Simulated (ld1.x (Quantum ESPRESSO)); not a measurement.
# Building the PAW potential for Dy (BLYP, non-relativistic).

```json
{"Element": "Dy (Z = 66)", "Generator": "ld1.x (Quantum ESPRESSO) 7.5", "Type": "PAW", "Functional": "BLYP", "Relativity": "non-relativistic", "Frozen core": "[Kr] 4d10", "Valence charge": "20", "Reference configuration": "4f10 5s2 5p6 5d0 6s2 6p0", "Partial waves": "5s (bound): rcut 1.80, rcutus 2.30 bohr; 6s (bound): rcut 1.80, rcutus 2.30 bohr; 5p (bound): rcut 2.15, rcutus 2.40 bohr; 6p (bound, empty): rcut 2.15, rcutus 2.40 bohr; 5d (bound, empty): rcut 3.15, rcutus 3.50 bohr; 5d channel at 0.55 Ry: rcut 3.15, rcutus 3.50 bohr; 4f (bound): rcut 0.80, rcutus 1.00 bohr; 4f channel at 1.85 Ry: rcut 0.80, rcutus 1.00 bohr", "Local potential": "all-electron potential smoothed inside 2.90 bohr (lloc = -2)", "Core correction": "Bessel-smoothed model core, default radius (core density twice the valence density)", "Augmentation charge": "PSQ, inside the norm-conserving radii"}
```

Estimate the cutoffs (Ry, on a coarse ladder) from which the occupation-weighted sum of valence levels, in a spherical-Bessel basis at the reference potential, stays within 10 and 1 mRy of its value at 400 Ry.

200 Ry and 300 Ry.

Does the potential have ghost states?

No extra level below or beside the all-electron valence levels (s, p, d, f tested).

Is the overlap operator S = 1 + Σ q|β⟩⟨β| positive definite (Bessel basis up to 400 Ry)?

Yes: its lowest eigenvalue is 0.10 (s channel).

Which valence shell sets the plane-wave cutoff?

4f: its level needs 200 Ry to come within 1 mRy, against 18 Ry for 6s.

Its largest configuration-test error is -139 meV (4f9 5s2 5p6 5d0 6s0 6p0). Test run stopped at test 4 of 7 (negative rho).

The run behind this took 1.8 s of wall time on one thread (processor not recorded).
